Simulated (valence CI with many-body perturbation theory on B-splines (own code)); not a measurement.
**Hs³⁺: calculated level list**

Computed by relativistic CI+MBPT: five valence electrons over a frozen Dirac-Fock core [Rn] 5f14, radial functions for each j: 7 s, 7 p, 8 d, 6 f, 4 g, 1 h, with the one-electron correlation potential Σ1, the two-electron term Σ2, the three-electron term Σ3, Breit, model QED; selected CI, second order for the rest, scaled by the run's own slope (own B-spline code, finite nucleus).

No measured spectrum was set against this ion. As an estimate, terms of the open shell hold to 2 to 4 % of their energy, and close levels can change places; different configurations can be misplaced against each other by 1,000 to 8,000 cm⁻¹. Among the levels kept, up to 2500 cm⁻¹ of a level comes from second order outside the variational space, and about a tenth of that is noise between levels of different J, which matters for small intervals.

Levels 181 to 212 of 212, with energies above the lowest level, (6d3/2^4 7s) J=1/2. "Leading %" is the weight of the configuration and term that name the level; weights of strongly mixed levels are sums over their largest components and can fall short. In the jj column 3d3/2^4 stands for four electrons in 3d with j = 3/2. Lifetimes count E1, E2, E3, M1 and M2 decay at the calculated energies, and are blank where another channel may lead or the interval is too uncertain; long ones can be off by a factor of two.

```tsv
No.	Configuration	Term	J	E (cm⁻¹)	Leading %	Leading jj	g	Lifetime
181	6d4 7p	6D°	5/2	115533	13	6d3/2 6d5/2^3 7p1/2 (30 %)	1.186	744 ps
182	6d3 7s 7p	2D°	3/2	116766	14	6d3/2 6d5/2^2 7s 7p1/2 (27 %)	1.124	767 ps
183	6d4 7p	4I°	9/2	117360	12	6d3/2 6d5/2^3 7p1/2 (44 %)	1.145	1.04 ns
184	6d3 7s 7p	6D°	7/2	118054	13	6d3/2^2 6d5/2 7s 7p1/2 (33 %)	1.181	851 ps
185	6d4 7p	4D°	1/2	118313	24	6d3/2 6d5/2^3 7p1/2 (31 %)	0.993	860 ps
186	6d4 7p	4F°	3/2	118710	28	6d3/2 6d5/2^3 7p1/2 (25 %)	1.022	785 ps
187	6d3 7s 7p	6D°	1/2	118861	16	6d3/2^3 6d5/2 7p3/2 (28 %)	1.988	302 ps
188	6d2 7s2 7p	4G°	5/2	119280	14	6d3/2^2 6d5/2^2 7p1/2 (26 %)	1.078	987 ps
189	6d3 7s 7p	6D°	3/2	119841	24	6d3/2^3 7s 7p3/2 (45 %)	1.261	534 ps
190	6d4 7p	6D°	7/2	119891	12	6d3/2^3 6d5/2 7p3/2 (43 %)	1.259	364 ps
191	6d3 7s 7p	4I°	11/2	120150	15	6d3/2 6d5/2^2 7s 7p1/2 (48 %)	1.162	1.42 ns
192	6d3 7s 7p	6D°	9/2	120234	13	6d3/2 6d5/2^2 7s 7p1/2 (39 %)	1.182	1.12 ns
193	6d3 7s 7p	4G°	5/2	120374	10	6d3/2^3 7s 7p3/2 (33 %)	1.078	542 ps
194	6d4 7p	6P°	3/2	120465	8	6d3/2 6d5/2^2 7s 7p1/2 (32 %)	1.309	469 ps
195	6d4 7p	4D°	1/2	120675	12	6d3/2 6d5/2^2 7s 7p1/2 (20 %)	1.018	637 ps
196	6d4 7p	4H°	7/2	121088	11	6d3/2 6d5/2^3 7p1/2 (31 %)	1.140	631 ps
197	6d4 7p	4G°	5/2	121402	10	6d3/2^3 6d5/2 7p3/2 (33 %)	1.129	377 ps
198	6d4 7p	4F°	5/2	121526	18	6d3/2^3 6d5/2 7p3/2 (25 %)	1.114	637 ps
199	6d4 7p	4D°	7/2	121920	8	6d3/2^2 6d5/2^2 7p1/2 (21 %)	1.130	839 ps
200	6d4 7p	4F°	3/2	122429	20	6d3/2 6d5/2^3 7p1/2 (22 %)	1.065	543 ps
201	6d4 7p	4G°	11/2	122889	31	6d3/2^3 6d5/2 7p3/2 (73 %)	1.229	317 ps
202	6d3 7s 7p	6D°	5/2	123107	14	6d3/2^3 6d5/2 7p3/2 (36 %)	1.300	291 ps
203	6d4 7p	4G°	9/2	123364	16	6d3/2 6d5/2^3 7p1/2 (30 %)	1.170	589 ps
204	6d4 7p	4P°	1/2	123664	13	6d3/2^2 6d5/2 7s 7p1/2 (24 %)	1.477	417 ps
205	6d2 7s2 7p	4G°	7/2	123955	8	6d3/2 6d5/2^2 7s 7p1/2 (30 %)	1.152	655 ps
206	6d4 7p	2F°	5/2	124279	7	6d3/2^3 6d5/2 7p3/2 (14 %)	1.092	489 ps
207	6d4 7p	4D°	3/2	124299	12	6d3/2^3 6d5/2 7p3/2 (33 %)	1.032	306 ps
208	6d3 7s 7p	4F°	7/2	124345	9	6d3/2^3 7s 7p3/2 (30 %)	1.185	544 ps
209	6d4 7p	4P°	1/2	124652	20	6d3/2^3 6d5/2 7p3/2 (26 %)	1.457	304 ps
210	6d4 7p	6F°	9/2	124788	13	6d3/2^3 6d5/2 7p3/2 (40 %)	1.232	324 ps
211	6d4 7p	4G°	5/2	124790	10	6d3/2 6d5/2^2 7s 7p1/2 (33 %)	1.092	477 ps
212	6d4 7p	4P°	3/2	124839	17	6d3/2^3 6d5/2 7p3/2 (27 %)	1.295	312 ps
```

Where two levels of one J and parity lie close, their mixing, g and order are uncertain.

Run time: the calculation behind this took 15 min of wall time on one thread of Intel Xeon at 2.3 GHz. The host was shared with other jobs.
